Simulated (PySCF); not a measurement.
Ground-state electric properties of a mixed set of molecules.

All values: PBE0/pcSseg-1 (PySCF) at PBE0-D3(BJ)/def2-SVP geometries, gas phase, one conformer each. The calculation is non-relativistic, for germanium too.

(1) Rank by HOMO–LUMO gap, lowest first.
A. `CCCCC[SiH3]`
B. `CC[Si](C)(C)O[SiH]1CC1`
C. `CC[O][GeH2][NH][SiH3]`
D. `NB(N)Cl`

(2) Rank by LUMO energy, lowest first.
A. `C(C)(C)[Si@H]1O[Si@@H](C)CC1`
B. `CC[O][GeH2][NH][SiH3]`
C. `NB(N)Cl`

(3) Rank by the highest IAO charge on any atom, highest value first.
A. `CC[O][GeH2][NH][SiH3]`
B. `CC[Si](C)(C)O[SiH]1CC1`
C. `CCCCC[SiH3]`
D. `CC(C)[Si@@H]1CC[Si@H](C)O1`
E. `NB(N)Cl`

Answers

(1) B (7.50 eV), C (7.80 eV), D (8.51 eV), A (9.37 eV).

(2) B (0.32 eV), A (0.92 eV), C (1.21 eV).

(3) B (+1.291 e), D (+1.125 e), A (+0.943 e), C (+0.588 e), E (+0.279 e).

All values together:

```
                    SMILES      formula  μ (D)  HOMO (eV)  LUMO (eV)  lowest IAO charge (e)  highest IAO charge (e)  lowest Hirshfeld charge (e)  highest Hirshfeld charge (e)
    CC[Si](C)(C)O[SiH]1CC1    C6H16OSi2   1.04      -6.58       0.92             -0.848 (O)             +1.291 (Si)                   -0.305 (O)                   +0.457 (Si)
CC(C)[Si@@H]1CC[Si@H](C)O1    C6H16OSi2   1.76      -7.69       0.92             -0.871 (O)             +1.125 (Si)                   -0.320 (O)                   +0.422 (Si)
                   NB(N)Cl      BClH4N2   3.10      -7.30       1.21             -0.599 (N)              +0.279 (H)                   -0.270 (N)                    +0.176 (B)
     CC[O][GeH2][NH][SiH3]  C2H11GeNOSi   1.81      -7.49       0.32             -0.903 (N)             +0.943 (Ge)                   -0.333 (N)                   +0.452 (Ge)
               CCCCC[SiH3]      C5H14Si   0.90      -8.40       0.97             -0.530 (C)             +0.588 (Si)                   -0.152 (C)                   +0.307 (Si)
```

Conformers: `[CH3:1][CH2:2][Si:3]([CH3:4])([CH3:5])[O:6][SiH:7]1[CH2:8][CH2:9]1` with C1–C2–Si3–C4 -64°, C2–Si3–O6–Si7 166°, Si3–O6–Si7–C8 14°; `[CH3:1][CH:2]([CH3:3])[Si@@H:4]1[CH2:5][CH2:6][Si@H:7]([CH3:8])[O:9]1` with C1–C2–Si4–C5 170°, C2–Si4–C5–C6 -144°, Si4–C5–C6–Si7 34°, C5–C6–Si7–C8 88°, C6–Si7–O9–Si4 12°; `[CH3:1][CH2:2][O:3][GeH2:4][NH:5][SiH3:6]` with C1–C2–O3–Ge4 170°, C2–O3–Ge4–N5 -56°, O3–Ge4–N5–Si6 -68°; `[CH3:1][CH2:2][CH2:3][CH2:4][CH2:5][SiH3:6]` with C1–C2–C3–C4 180°, C2–C3–C4–C5 180°, C3–C4–C5–Si6 180°.

Timing: 5 timed runs behind this (PBE0/pcSseg-1 NMR shielding; inputs of 8 to 25 atoms) needed 4.2 to 62 s of wall time each (median 35 s), on one thread of Arm Neoverse V1 (where recorded). Some hosts were shared with other jobs.
